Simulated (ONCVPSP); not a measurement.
Scattering properties, ONCV potential for cerium

- Element: Ce (Z = 58)
- Generator: ONCVPSP 4.0.1
- Type: optimised norm-conserving Vanderbilt (ONCV)
- Functional: PBE
- Relativity: scalar-relativistic
- Frozen core: [Kr] 4d10
- Valence charge: 12
- Reference configuration: 4f1 5s2 5p6 5d1 6s1 6p1
- Partial waves: 5s+6s: rc 2.20 bohr, ncon 4, nbas 8, qcut 4.9 1/bohr, 2 projectors; 5p+6p: rc 2.75 bohr, ncon 4, nbas 7, qcut 5.9 1/bohr, 2 projectors; 5d: rc 2.45 bohr, ncon 5, nbas 9, qcut 4.2 1/bohr, 1 projector; 4f: rc 0.95 bohr, ncon 3, nbas 8, qcut 15.1 1/bohr, 1 projector
- Local potential: polynomial inside 0.75 bohr (lpopt 3, dvloc0 2 Ha)
- Core correction: Teter function, fcfact 3.25, rcfact 1.8

The phase is arctan(r·R′/R) of the radial function R(r), unwrapped; energies in Ha, scanned from -3 to 5 Ha. A pole is an energy at which the radial function vanishes at the test radius. The pseudo phase is shifted by a multiple of π to meet the all-electron one at the reference energy, and phase errors are pseudo minus all-electron; the curves can meet again beyond the range given. Levels narrower than the energy grid can be missing from the lists of poles.

```json
{"channel": "s", "radius (bohr)": "2.24", "reference energy (Ha)": "-0.16", "poles, all-electron": "-1.14, 4.37", "poles, pseudo": "-1.14, 3.90", "unbroken range about the reference energy with phases within 0.05 rad": "below 4.2", "phase error 1 Ha above the reference energy (rad)": "-0.004"}
{"channel": "p", "radius (bohr)": "2.79", "reference energy (Ha)": "-0.07", "poles, all-electron": "-0.72, 2.54", "poles, pseudo": "-0.72, 2.51", "unbroken range about the reference energy with phases within 0.05 rad": "below 3.8", "phase error 1 Ha above the reference energy (rad)": "-0.001"}
{"channel": "d", "radius (bohr)": "2.49", "reference energy (Ha)": "-0.15", "poles, all-electron": "0.73", "poles, pseudo": "-0.58, 0.76", "unbroken range about the reference energy with phases within 0.05 rad": "-0.4 to 1.9", "phase error 1 Ha above the reference energy (rad)": "+0.008"}
{"channel": "f", "radius (bohr)": "0.96", "reference energy (Ha)": "-0.24", "poles, all-electron": "3.18", "poles, pseudo": "3.38", "unbroken range about the reference energy with phases within 0.05 rad": "the whole range", "phase error 1 Ha above the reference energy (rad)": "+0.002"}
```

Note: ghosts flagged at negative energy: s at -350.7 eV, p at -118.6 eV, d at -15.9 eV; no localised positive-energy state flagged. A true bound ghost makes a file unfit for plane-wave use.

Phases in the d channel:

```json
{"E (Ha)": "-2.98", "all-electron": "1.359", "pseudo": "4.499"}
{"E (Ha)": "-2.54", "all-electron": "1.333", "pseudo": "4.473"}
{"E (Ha)": "-2.10", "all-electron": "1.296", "pseudo": "4.435"}
{"E (Ha)": "-1.66", "all-electron": "1.236", "pseudo": "4.374"}
{"E (Ha)": "-1.22", "all-electron": "1.122", "pseudo": "4.255"}
{"E (Ha)": "-0.78", "all-electron": "0.809", "pseudo": "3.904"}
{"E (Ha)": "-0.34", "all-electron": "-0.433", "pseudo": "-0.420"}
{"E (Ha)": "0.10", "all-electron": "-1.284", "pseudo": "-1.281"}
{"E (Ha)": "0.54", "all-electron": "-1.512", "pseudo": "-1.506"}
{"E (Ha)": "0.98", "all-electron": "-1.634", "pseudo": "-1.624"}
{"E (Ha)": "1.42", "all-electron": "-1.750", "pseudo": "-1.731"}
{"E (Ha)": "1.86", "all-electron": "-1.945", "pseudo": "-1.898"}
{"E (Ha)": "2.30", "all-electron": "-2.646", "pseudo": "-2.419"}
{"E (Ha)": "2.74", "all-electron": "-4.072", "pseudo": "-3.926"}
{"E (Ha)": "3.18", "all-electron": "-4.433", "pseudo": "-4.400"}
{"E (Ha)": "3.62", "all-electron": "-4.557", "pseudo": "-4.543"}
{"E (Ha)": "4.06", "all-electron": "-4.622", "pseudo": "-4.615"}
{"E (Ha)": "4.50", "all-electron": "-4.665", "pseudo": "-4.662"}
{"E (Ha)": "4.94", "all-electron": "-4.700", "pseudo": "-4.698"}
```

Run time: the ONCVPSP run behind this took 3.8 s of wall time on one thread (processor not recorded).
